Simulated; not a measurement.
Q: All-electron calculation, Dirac Kohn-Sham, PBE, spin-unpolarised, spherical densities, point nucleus; open shells fill j = l - 1/2 first. Program: a radial shooting solver on a logarithmic mesh with Libxc functionals. Each species is in its NIST ground configuration. Rank Hs3+, Ru3+, Os3+, Fe3+ by Delta-SCF ionisation energy (eV), largest first.

A: Fe3+ 52.966, Ru3+ 44.236, Os3+ 40.627, Hs3+ 37.668.

Timing: 8 timed runs behind this needed 0.09 to 0.25 s of wall time each (median 0.16 s), on one thread (processor not recorded).
